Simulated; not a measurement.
A nudged elastic band was laid between two geometries of C$_{2}$H$_{9}$AlOSi (14 atoms, charge 0, multiplicity 1).

The calculation used RKS B3LYP-D4/STO-3G.

| Item | Value |
| --- | --- |
| movable images | 7 |
| climbing image | yes |
| spring | 5.0 eV/Å² |
| optimiser | quadratic models (default) |
| start path | through a guess of the saddle point |
| force threshold | 0.05 eV/Å |
| iteration limit | 60 |
| end points | relaxed |

Image 0:

```xyz
14
Properties=species:S:1:pos:R:3
C -1.606 0.304 1.289
Al 0.222 0.529 1.813
O 1.458 -0.099 0.866
Si 1.207 -0.902 -0.593
C 0.421 0.207 -1.894
H -1.935 1.102 0.607
H -2.286 0.333 2.150
H -1.789 -0.645 0.767
H 0.657 1.248 3.049
H 2.500 -1.341 -1.074
H 0.369 -2.078 -0.429
H -0.593 0.516 -1.609
H 1.013 1.116 -2.061
H 0.348 -0.319 -2.854
```

Image 8:

```xyz
14
Properties=species:S:1:pos:R:3
C -1.860 0.352 2.361
Al -0.368 0.379 1.170
O -0.213 -0.955 0.161
Si 1.021 -1.097 -0.980
C 1.040 0.334 -2.202
H -2.442 -0.575 2.288
H -2.553 1.182 2.165
H -1.547 0.454 3.410
H 0.631 1.496 1.105
H 2.327 -1.173 -0.348
H 0.805 -2.331 -1.706
H 0.083 0.427 -2.732
H 1.240 1.292 -1.704
H 1.822 0.185 -2.957
```

(1) What changes between the two ends?

(2) Give the energies along the band, and the barrier.

(3) What is the geometry of the highest image?

(4) What are the harmonic wavenumbers there?

## Answers

(1) No bond is made or broken. The dihedral C1–Al2–O3–Si4 goes from 2 to 179°.

(2) The forces met the threshold. The highest image is number 4 of 0 to 8, 5.6 kcal/mol above the first end and 4.7 kcal/mol above the last; the last end lies 0.8 kcal/mol above the first. A vibrational analysis at the climbing image gives one clearly imaginary mode, 109i cm⁻¹: a first-order saddle point. Limits of this set-up: minimal basis.

```csv
image,path coordinate (Å),energy (kcal/mol),dihedral C1–Al2–O3–Si4 (°)
0,0.00,0.0,2
1,1.36,0.3,6
2,2.72,0.9,3
3,4.08,2.7,-29
4,5.43,5.6,-95
5,6.63,3.4,-144
6,7.83,1.6,-178
7,9.03,1.0,176
8,10.23,0.8,179
```

(3) 
```xyz
14
Properties=species:S:1:pos:R:3
C -1.927 0.200 2.216
Al -0.070 0.382 1.795
O 0.369 0.456 0.192
Si 0.886 -0.637 -0.935
C 1.125 0.232 -2.582
H -2.564 0.131 1.325
H -2.296 1.048 2.810
H -2.119 -0.701 2.816
H 0.983 0.594 2.839
H 2.143 -1.255 -0.542
H -0.074 -1.716 -1.110
H 0.197 0.703 -2.927
H 1.891 1.015 -2.516
H 1.443 -0.480 -3.353
```

(4) 109i, 30, 36, 71, 126, 223, 263, 479, 597, 617, 724, 785, 816, 825, 829, 907, 925, 1030, 1072, 1151, 1174, 1501, 1524, 1701, 1705, 1723, 1723, 2489, 2585, 2612, 3281, 3311, 3439, 3454, 3477, 3480 cm⁻¹.

Time of the run: 120 s on 1 thread of AMD EPYC 9R45 96-Core Processor (Zen 5), with other jobs on the host, peak memory 0.14 GiB.
